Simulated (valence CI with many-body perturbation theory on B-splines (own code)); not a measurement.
**E1 transitions of No⁶⁹⁺**

Level of theory: configuration interaction combined with many-body perturbation theory (CI+MBPT): five valence electrons over a frozen Dirac-Fock core [Ar] 3d10, radial functions for each j: 9 s, 9 p, 8 d, 6 f, 3 g, 1 h, with the one-electron correlation potential Σ1, the two-electron term Σ2, the three-electron term Σ3, Breit, model QED; selected CI, second order for the rest (own B-spline code, finite nucleus).

No measured spectrum was set against this ion. As an estimate, large intervals hold to a few tenths of a per cent, small ones and those within an open d or f shell to about a per cent. Among the levels kept, up to 550 cm⁻¹ of a level comes from second order outside the variational space, and about a tenth of that is noise between levels of different J, which matters for small intervals.

Lines 101 to 150 of 227 in falling wavelength, among levels below 1217.9 eV, chosen from the strongest by gf and those to the six lowest levels. Wavelengths and rates use the calculated energies. Electric multipoles are in the length gauge, E1 and E2 with the static RPA response of the core. Weak lines are less certain than strong ones. Lines between different terms over intervals too small for the method are left out, as are lines whose strength nearly cancels. Where a level lies close to another of its J and parity, the split of strength between their lines is uncertain. The highest levels of a list are the least certain.

Levels are named by their leading jj configuration (3d3/2^4 stands for four electrons in 3d with j = 3/2), which in mixed levels can hold well under half, so a name can repeat and another be missing. Letters in brackets count levels of one name in rising energy.

| λ vac (nm) | Upper | Lower | A (s⁻¹) | log gf | Branch % |
| --- | --- | --- | --- | --- | --- |
| 3.390 | (4s^2 4p1/2 4d3/2 4d5/2) J=7/2 | (4s^2 4p1/2 4p3/2 4d3/2) J=7/2 | 3.02e+11 | -0.38 | 39.2 |
| 3.381 | (4s^2 4p1/2 4p3/2 4d5/2) J=3/2 [a] | (4s^2 4p1/2 4p3/2^2) J=5/2 | 9.53e+10 | -1.18 | 10.3 |
| 3.370 | (4s^2 4p1/2 4p3/2 4f5/2) J=5/2 [b] | (4s^2 4p1/2 4p3/2 4d3/2) J=3/2 [b] | 1.11e+11 | -0.95 | 1.0 |
| 3.367 | (4s^2 4p1/2 4p3/2 4f5/2) J=5/2 [a] | (4s^2 4p1/2 4p3/2 4d3/2) J=5/2 [b] | 1.04e+11 | -0.97 | 4.7 |
| 3.366 | (4s^2 4p1/2 4p3/2 4f5/2) J=7/2 [a] | (4s^2 4p1/2 4p3/2 4d3/2) J=5/2 [b] | 4.25e+10 | -1.24 | 0.8 |
| 3.364 | (4s^2 4p1/2 4d3/2 4d5/2) J=5/2 | (4s^2 4p1/2 4p3/2 4d3/2) J=7/2 | 4.83e+10 | -1.31 | 3.2 |
| 3.357 | (4s^2 4p1/2 4p3/2 4f5/2) J=7/2 [b] | (4s^2 4p1/2 4p3/2 4d3/2) J=5/2 [b] | 2.36e+10 | -1.50 | 0.3 |
| 3.355 | (4s^2 4p1/2 4d3/2 4d5/2) J=9/2 | (4s^2 4p1/2 4p3/2 4d3/2) J=7/2 | 3.07e+11 | -0.29 | 82.3 |
| 3.354 | (4s^2 4p1/2 4p3/2 4d5/2) J=5/2 [a] | (4s^2 4p1/2 4p3/2^2) J=5/2 | 6.03e+11 | -0.22 | 68.5 |
| 3.334 | (4s^2 4p1/2 4p3/2 4f5/2) J=5/2 [b] | (4s^2 4p1/2 4p3/2 4d3/2) J=5/2 [b] | 2.50e+11 | -0.60 | 2.2 |
| 3.310 | (4s^2 4p1/2 4d3/2 4d5/2) J=7/2 | (4s^2 4p1/2 4p3/2 4d3/2) J=5/2 [a] | 4.04e+11 | -0.27 | 52.6 |
| 3.310 | (4s^2 4p1/2 4p3/2 4d5/2) J=3/2 [a] | (4s^2 4p1/2 4p3/2^2) J=3/2 | 8.06e+11 | -0.28 | 87.0 |
| 3.304 | (4s 4p1/2^2 4p3/2 4d5/2) J=5/2 [a] | (4s 4p1/2^2 4p3/2^2) J=5/2 | 8.65e+11 | -0.07 | 39.2 |
| 3.302 | (4s 4p1/2^2 4p3/2 4d5/2) J=1/2 | (4s 4p1/2^2 4p3/2^2) J=3/2 | 1.14e+11 | -1.43 | 7.1 |
| 3.300 | (4s^2 4p1/2 4d3/2 4d5/2) J=5/2 | (4s^2 4p1/2 4p3/2 4d3/2) J=3/2 [a] | 3.36e+11 | -0.48 | 22.5 |
| 3.291 | (4s^2 4p1/2 4d3/2 4d5/2) J=3/2 [b] | (4s^2 4p1/2 4p3/2 4d3/2) J=1/2 [b] | 2.25e+11 | -0.83 | 1.5 |
| 3.286 | (4s^2 4p1/2 4d3/2 4d5/2) J=5/2 | (4s^2 4p1/2 4p3/2 4d3/2) J=5/2 [a] | 6.38e+11 | -0.21 | 42.7 |
| 3.286 | (4s 4p1/2^2 4p3/2 4d5/2) J=1/2 | (4s 4p1/2^2 4p3/2^2) J=1/2 | 1.34e+12 | -0.36 | 84.1 |
| 3.284 | (4s^2 4p1/2^2 4d5/2) J=5/2 | (4s^2 4p1/2^2 4p3/2) J=3/2 | 1.23e+12 | 0.08 | 100.0 |
| 3.283 | (4s^2 4p1/2 4p3/2 4d5/2) J=5/2 [a] | (4s^2 4p1/2 4p3/2^2) J=3/2 | 2.39e+11 | -0.63 | 27.2 |
| 3.281 | (4s^2 4p1/2 4d3/2 4d5/2) J=3/2 [b] | (4s^2 4p1/2 4p3/2 4d3/2) J=3/2 [b] | 6.39e+11 | -0.38 | 4.1 |
| 3.271 | (4s 4p1/2^2 4p3/2 4d5/2) J=3/2 [b] | (4s 4p1/2^2 4p3/2^2) J=3/2 | 1.65e+11 | -0.98 | 2.4 |
| 3.264 | (4s^2 4p1/2 4p3/2 4d5/2) J=3/2 [b] | (4s^2 4p1/2 4p3/2^2) J=1/2 | 1.26e+12 | -0.09 | 83.5 |
| 3.258 | (4s^2 4p1/2 4d3/2 4d5/2) J=3/2 [a] | (4s^2 4p1/2 4p3/2 4d3/2) J=1/2 [a] | 3.46e+11 | -0.66 | 21.2 |
| 3.258 | (4s^2 4p1/2 4d3/2 4d5/2) J=3/2 [a] | (4s^2 4p1/2 4p3/2 4d3/2) J=3/2 [a] | 8.62e+11 | -0.26 | 52.8 |
| 3.256 | (4s 4p1/2^2 4p3/2 4d5/2) J=3/2 [b] | (4s 4p1/2^2 4p3/2^2) J=1/2 | 1.04e+12 | -0.18 | 15.2 |
| 3.251 | (4s^2 4p1/2 4p3/2 4f5/2) J=5/2 [c] | (4s^2 4p1/2 4p3/2 4d3/2) J=3/2 [b] | 1.43e+12 | 0.13 | 12.1 |
| 3.248 | (4s^2 4p1/2 4p3/2 4d5/2) J=1/2 | (4s^2 4p1/2 4p3/2^2) J=1/2 | 1.62e+12 | -0.29 | 86.8 |
| 3.244 | (4s^2 4p1/2 4d3/2 4d5/2) J=3/2 [a] | (4s^2 4p1/2 4p3/2 4d3/2) J=5/2 [a] | 1.71e+11 | -0.97 | 10.5 |
| 3.242 | (4s^2 4p1/2 4p3/2 4f5/2) J=3/2 [b] | (4s^2 4p1/2 4p3/2 4d3/2) J=1/2 [b] | 1.04e+12 | -0.18 | 11.8 |
| 3.240 | (4s 4p1/2^2 4p3/2 4d5/2) J=7/2 [a] | (4s 4p1/2^2 4p3/2^2) J=5/2 | 1.27e+12 | 0.20 | 72.7 |
| 3.238 | (4s 4p1/2^2 4p3/2 4d5/2) J=5/2 [b] | (4s 4p1/2^2 4p3/2^2) J=3/2 | 2.09e+12 | 0.29 | 29.4 |
| 3.238 | (4s^2 4p1/2 4d3/2 4d5/2) J=1/2 | (4s^2 4p1/2 4p3/2 4d3/2) J=1/2 [a] | 1.22e+12 | -0.41 | 75.0 |
| 3.238 | (4s^2 4p1/2 4d3/2 4d5/2) J=1/2 | (4s^2 4p1/2 4p3/2 4d3/2) J=3/2 [a] | 3.40e+11 | -0.97 | 20.8 |
| 3.237 | (4s^2 4p1/2 4p3/2 4f5/2) J=1/2 | (4s^2 4p1/2 4p3/2 4d3/2) J=1/2 [b] | 6.39e+11 | -0.70 | 63.5 |
| 3.233 | (4s^2 4p1/2 4p3/2 4f5/2) J=3/2 [b] | (4s^2 4p1/2 4p3/2 4d3/2) J=3/2 [b] | 3.72e+10 | -1.63 | 0.4 |
| 3.228 | (4s^2 4p1/2 4p3/2 4d5/2) J=5/2 [b] | (4s^2 4p1/2 4p3/2^2) J=5/2 | 4.29e+11 | -0.40 | 15.4 |
| 3.228 | (4s^2 4p1/2 4p3/2 4f5/2) J=1/2 | (4s^2 4p1/2 4p3/2 4d3/2) J=3/2 [b] | 1.44e+11 | -1.35 | 14.3 |
| 3.215 | (4s 4p1/2^2 4p3/2 4d5/2) J=3/2 [a] | (4s 4p1/2^2 4p3/2^2) J=5/2 | 1.78e+11 | -0.96 | 4.6 |
| 3.205 | (4s^2 4p1/2 4p3/2 4d5/2) J=7/2 [b] | (4s^2 4p1/2 4p3/2^2) J=5/2 | 2.24e+12 | 0.44 | 99.9 |
| 3.200 | (4s^2 4p1/2 4p3/2 4f5/2) J=3/2 [b] | (4s^2 4p1/2 4p3/2 4d3/2) J=5/2 [b] | 7.44e+10 | -1.34 | 0.8 |
| 3.172 | (4s^2 4p1/2 4p3/2 4d5/2) J=3/2 [b] | (4s^2 4p1/2 4p3/2^2) J=5/2 | 1.86e+11 | -0.95 | 12.2 |
| 3.163 | (4s^2 4p1/2 4p3/2 4d5/2) J=5/2 [b] | (4s^2 4p1/2 4p3/2^2) J=3/2 | 2.34e+12 | 0.32 | 84.1 |
| 3.156 | (4s^2 4p1/2 4p3/2 4f5/2) J=7/2 [b] | (4s^2 4p1/2 4p3/2 4d3/2) J=7/2 | 6.78e+10 | -1.09 | 0.8 |
| 3.155 | (4s 4p1/2^2 4p3/2 4d5/2) J=7/2 [b] | (4s 4p1/2^2 4p3/2^2) J=5/2 | 8.48e+11 | 0.01 | 12.3 |
| 3.110 | (4s^2 4p1/2^2 4f5/2) J=5/2 | (4s^2 4p1/2^2 4d3/2) J=3/2 | 9.85e+11 | -0.07 | 97.7 |
| 3.109 | (4s^2 4p1/2 4p3/2 4d5/2) J=3/2 [b] | (4s^2 4p1/2 4p3/2^2) J=3/2 | 3.73e+08 | -3.67 | 0.0 |
| 3.107 | (4s^2 4p1/2 4p3/2 4f5/2) J=5/2 [a] | (4s^2 4p1/2 4p3/2 4d3/2) J=3/2 [a] | 1.09e+12 | -0.03 | 48.6 |
| 3.095 | (4s^2 4p1/2 4p3/2 4f5/2) J=7/2 [a] | (4s^2 4p1/2 4p3/2 4d3/2) J=5/2 [a] | 1.21e+12 | 0.14 | 22.2 |
| 3.093 | (4s^2 4p1/2 4p3/2 4d5/2) J=1/2 | (4s^2 4p1/2 4p3/2^2) J=3/2 | 1.74e+11 | -1.30 | 9.4 |

Time and hardware: the run behind this took 7 min of wall time on one thread of Arm Neoverse N1. The host was shared with other jobs.
